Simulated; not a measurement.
All-electron atom: the osmium ion Os4+ in [Xe] 4f14 5d4 (the NIST ground configuration). Method: scalar-relativistic Kohn-Sham, Wu-Cohen GGA, spin-polarised, spherical densities, finite nucleus; open shells are filled with parallel spins first (spin-orbit coupling, left out, can overturn this in heavy ions); Fermi nuclear charge, rms radius 5.4126 fm; computed with a radial shooting solver on a logarithmic mesh with Libxc functionals.

Local quantities along the radius. ELF = 1/(1 + alpha^2) is the electron localisation function; alpha = (tau - tau_W)/tau_unif compares the Pauli kinetic energy density with that of the uniform gas (summed over spins); s = |grad rho|/(2 (3 pi^2)^(1/3) rho^(4/3)) is the reduced gradient; r v_xc is r times the local exchange-correlation potential of spin up (hartree bohr); 4 pi r^2 rho is in e/bohr. tau is taken from the large components.

r (bohr)	ELF	alpha	s	r v_xc	4 pi r^2 rho
0.0006591	1.000	0.02189	1.120	-0.1009	4.559
0.0008861	0.999	0.02266	0.9468	-0.1182	7.217
0.001191	0.999	0.02407	0.8161	-0.1388	11.28
0.001602	0.999	0.02642	0.7204	-0.1643	17.34
0.002154	0.999	0.03022	0.6536	-0.1962	26.08
0.002872	0.999	0.03621	0.6123	-0.2343	37.72
0.003862	0.998	0.04652	0.5915	-0.2806	53.04
0.005192	0.996	0.06498	0.5917	-0.3332	70.81
0.006981	0.990	0.1008	0.6130	-0.3889	88.34
0.009385	0.970	0.1774	0.6551	-0.4426	101.0
0.01262	0.887	0.3563	0.7080	-0.4881	104.4
0.01696	0.632	0.7631	0.7232	-0.5228	98.43
0.02281	0.361	1.331	0.5902	-0.5541	92.67
0.03067	0.386	1.261	0.3503	-0.6170	101.8
0.0409	0.630	0.7656	0.2842	-0.7554	126.0
0.05499	0.741	0.5907	0.3828	-0.8700	141.0
0.07393	0.553	0.8989	0.4831	-0.9041	124.7
0.0994	0.346	1.375	0.3310	-0.9225	108.8
0.1336	0.593	0.8282	0.2184	-1.120	125.1
0.1797	0.707	0.6432	0.4005	-1.224	119.9
0.2416	0.340	1.394	0.4882	-1.122	76.92
0.3248	0.437	1.136	0.1586	-1.250	72.87
0.4366	0.715	0.6320	0.3042	-1.461	79.26
0.5824	0.550	0.9048	0.5377	-1.351	49.68
0.783	0.335	1.407	0.5321	-1.186	24.95
1.053	0.575	0.8605	0.4991	-1.236	16.46
1.415	0.629	0.7679	0.7905	-1.179	8.836
1.903	0.378	1.283	1.378	-0.9576	2.951
2.558	0.103	2.958	2.777	-0.5699	0.5890
3.44	0.009	10.59	7.200	-0.4607	0.05937
4.625	0.000	80.42	28.09	-0.1989	0.002032

On this mesh the ELF has minima near r = 0.026, 0.099, 0.28, 0.78 bohr, which separate the shells, and maxima near 0.055 (0.74), 0.18 (0.71), 0.44 (0.71), 1.2 (0.65).

Timing: the run behind this took 0.31 s of wall time on one thread of Arm Neoverse V2. The host was shared with other jobs.
